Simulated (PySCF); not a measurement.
Zero-point energy (kcal/mol) of eight boron compounds: PBE-D3(BJ) beside B3LYP-D3(BJ), computed with PySCF for isolated molecules in the bases named; differences from unrounded values. The eight are the first of their class met in an unordered collection, after screening for sound electronic states; none was chosen by its value. Each level has its own optimised geometry.

```json
[
 {"molecule": "C₂H₄BN₃, SMILES C1=NB(N)N=C1", "basis": "def2-SVP", "B3LYP-D3(BJ)": "46.32", "PBE-D3(BJ)": "44.99", "difference": "-1.32"},
 {"molecule": "N-ethyl-methylboronamidic acid (C3H10BNO), SMILES C(C)NB(C)O", "basis": "def2-SVP", "B3LYP-D3(BJ)": "87.37", "PBE-D3(BJ)": "85.18", "difference": "-2.19"},
 {"molecule": "C₂H₆BF₂N, SMILES FCB(N)CF", "basis": "def2-SVP", "B3LYP-D3(BJ)": "57.36", "PBE-D3(BJ)": "55.74", "difference": "-1.62"},
 {"molecule": "C3H4BFO, SMILES C=C=CB(O)F", "basis": "def2-SVP", "B3LYP-D3(BJ)": "42.94", "PBE-D3(BJ)": "41.75", "difference": "-1.19"},
 {"molecule": "C4H8BN, SMILES NB1CC=CC1", "basis": "def2-SVP", "B3LYP-D3(BJ)": "74.09", "PBE-D3(BJ)": "72.18", "difference": "-1.91"},
 {"molecule": "C3H7BO2, SMILES C1OB(C)[C@@H]1O", "basis": "def2-SVP", "B3LYP-D3(BJ)": "65.31", "PBE-D3(BJ)": "63.53", "difference": "-1.79"},
 {"molecule": "B(F)(OMe)(SMe) (C2H6BFOS), SMILES COB(F)SC", "basis": "def2-SVP", "B3LYP-D3(BJ)": "55.63", "PBE-D3(BJ)": "54.16", "difference": "-1.47"},
 {"molecule": "C3H7BO3, SMILES OB1OCC[C@H]1O", "basis": "def2-SVP", "B3LYP-D3(BJ)": "70.61", "PBE-D3(BJ)": "68.59", "difference": "-2.01"}
]
```

PBE-D3(BJ) lies below B3LYP-D3(BJ) in 8 and above it in 0 of the eight; the mean signed difference is -1.69 and the largest -2.19 kcal/mol.
